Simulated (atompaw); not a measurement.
## Cutoff test, Tb (Z = 65), PAW (atompaw)

```json
{
 "Element": "Tb (Z = 65)",
 "Generator": "atompaw 4.2.0.5",
 "Type": "PAW",
 "Functional": "PBEsol",
 "Relativity": "scalar-relativistic",
 "Frozen core": "[Kr] 4d10 4f8",
 "Valence charge": "11",
 "Reference configuration": "5s2 5p6 5d1 6s1.5 6p0.5",
 "Partial waves": "5s (bound): rc 2.45 bohr; 6s (bound): rc 3.00 bohr; 5p (bound): rc 2.25 bohr; 6p (bound): rc 2.35 bohr; 5d (bound): rc 3.00 bohr; 5d channel at 0.45 Ry: rc 3.00 bohr",
 "Local potential": "bessel scheme, radius 2.50 bohr",
 "Core correction": "smooth core density matched at 1.85 bohr",
 "Augmentation charge": "sinc compensation charge, radius 2.55 bohr; PAW radius 3.00 bohr; waves and projectors: custom polynom vanderbiltortho"
}
```

The pseudo-atom Hamiltonian at the reference potential is diagonalised in spherical Bessel functions j_l(qr) that vanish at 20 bohr, with q² up to the cutoff. All-electron valence levels (Ry): 5s -3.8208, 6s -0.3387, 5p -2.1005, 6p -0.1202, 5d -0.2189.

How do the lowest levels (Ry) of each channel move with the cutoff, and are there ghosts?

```tsv
cutoff (Ry)	s #1	s #2	s #3	p #1	p #2	p #3	d #1	d #2	f #1	f #2	Σ f·Δε (mRy)
8	-3.8175	-0.3386	-0.0134	-1.9577	-0.1124	0.0331	-0.2153	0.0351	0.0843	0.1962	871.2
12	-3.8199	-0.3387	-0.0134	-2.0937	-0.1199	0.0312	-0.2184	0.0350	0.0843	0.1962	43.7
18	-3.8207	-0.3387	-0.0134	-2.0995	-0.1201	0.0311	-0.2188	0.0349	0.0843	0.1962	6.5
21	-3.8207	-0.3387	-0.0134	-2.0998	-0.1201	0.0311	-0.2188	0.0349	0.0843	0.1962	4.3
30	-3.8208	-0.3387	-0.0134	-2.1005	-0.1202	0.0311	-0.2189	0.0349	0.0843	0.1962	0.3
40	-3.8208	-0.3387	-0.0134	-2.1005	-0.1202	0.0311	-0.2189	0.0349	0.0843	0.1962	0.1
400	-3.8208	-0.3387	-0.0134	-2.1005	-0.1202	0.0311	-0.2189	0.0349	0.0843	0.1962	0.0
```

Result: no extra level below or beside the all-electron valence levels (s, p, d, f tested); 10 mRy is reached at 15 Ry and 1 mRy at 30 Ry.

Timing: the atompaw run behind this took 12 s of wall time on one thread (processor not recorded).
